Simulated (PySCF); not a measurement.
B(H)2(Cl)(HNMe2) (C2H9BClN), SMILES BCl.CNC (of its parts, which are bonded in the computed structure), neutral, multiplicity 1.

Coordinates come from a B3LYP-D3(BJ)/def2-SVP optimisation. The structure was generated by enumeration; whether it is a known compound was not checked.

Computed with TDDFT-LC-ωPBE/def2-SVPD run with PySCF.

Vertical excitations. The molecule is in vacuum. State labels are in the subgroup Cs.

### Question
List the lowest excited states. (Estimate from the structure and the level; the computed values follow.)

### Answer

```tsv
state	symmetry	energy (eV)	λ (nm)	f	main pairs
S1	A"	7.60	163	0.009	HOMO→LUMO 77 %
S2	A"	7.92	157	0.023	HOMO→LUMO+3 44 %, HOMO→LUMO+1 23 %, HOMO→LUMO+4 12 %
S3	A'	8.44	147	0.048	HOMO−1→LUMO 48 %, HOMO−1→LUMO+3 26 %, HOMO−1→LUMO+4 11 %
S4	A'	8.59	144	0.092	HOMO−1→LUMO 31 %, HOMO−1→LUMO+1 23 %, HOMO−1→LUMO+3 16 %, HOMO−1→LUMO+4 7 %
S5	A"	8.83	140	0.009	HOMO→LUMO+3 30 %, HOMO→LUMO+4 22 %, HOMO→LUMO+1 18 %, HOMO→LUMO+5 14 %
S6	A'	8.90	139	0.036	HOMO→LUMO+2 66 %, HOMO→LUMO+6 23 %
S7	A"	9.16	135	0.000	HOMO→LUMO+4 31 %, HOMO→LUMO+1 24 %, HOMO→LUMO+5 12 %, HOMO→LUMO+8 8 %
S8	A"	9.24	134	0.008	HOMO→LUMO+7 55 %, HOMO→LUMO+8 14 %
S9	A"	9.50	130	0.017	HOMO→LUMO+5 26 %, HOMO→LUMO+3 14 %, HOMO→LUMO+1 8 %, HOMO→LUMO+14 7 %
S10	A"	9.51	130	0.008	HOMO−1→LUMO+2 59 %, HOMO−1→LUMO+6 24 %
T1	A"	7.38	168	0	HOMO→LUMO 53 %, HOMO→LUMO+1 17 %
T2	A"	7.62	163	0	HOMO→LUMO+3 35 %, HOMO→LUMO 20 %, HOMO→LUMO+4 13 %, HOMO→LUMO+1 11 %
T3	A'	8.15	152	0	HOMO−1→LUMO+3 35 %, HOMO−1→LUMO+4 21 %, HOMO−1→LUMO+1 19 %, HOMO−1→LUMO 7 %
T4	A'	8.19	151	0	HOMO−1→LUMO 55 %
```
Triplets are in the Tamm–Dancoff approximation, which puts them higher than full response would, so one can lie above its singlet here.
